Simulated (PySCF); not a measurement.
Substituent effects on chemical shifts

Parent skeleton `[CH3:1][C:2](=[O:3])[O:4][SiH3:5]`; one hydrogen on atom 1 is replaced by X. Hydrogens on one atom are averaged.

[PySCF 2.14: geometry: GFN2-xTB; shieldings: GIAO PBE0/pcSseg-1; no solvent; one computed conformer; equivalent nuclei averaged; relativity neglected]

References, each an isolated molecule treated in the same way: ¹³C and ²⁹Si and ¹H against TMS; ¹⁷O against H2O.

Parent (X = H): C1 24.1, C2 176.8, O3 469.0, O4 185.3, Si5 -40.7, H(C1) 2.16, H(Si5) 4.79 ppm. Effects are Δδ = δ(X) − δ(H), positive for deshielding.

Question: Order these by the shift of H(C1), most shielded first.
A. X = CH2F
B. X = SO2CH3
C. X = CH2SiH3
D. X = propynyl
E. X = OSiH3

Answer: C (+0.49 ppm), A (+0.77 ppm), D (+1.09 ppm), B (+1.64 ppm), E (+2.17 ppm).

Question: Order these by the shift of O4, most shielded first.
A. X = SO2CH3
B. X = CH2SiH3
C. X = OSiH3

Answer: C (+2.4 ppm), B (+8.0 ppm), A (+12.8 ppm).

Unscaled 17O shifts of doubly bonded oxygen tend to come out too high, by tens of ppm or more. Experimental scales use liquid or dissolved standards, which lie at an offset from isolated H2O (liquid H2O: subtract about 36 ppm).

Time and hardware: 6 timed runs behind this (PBE0/pcSseg-1 NMR shielding; inputs of 11 to 17 atoms) needed 10 s to 1.7 min of wall time each (median 45 s), on one thread of Intel Xeon Platinum 8259CL or Intel Xeon at 2.5 GHz (where recorded). Some hosts were shared with other jobs.
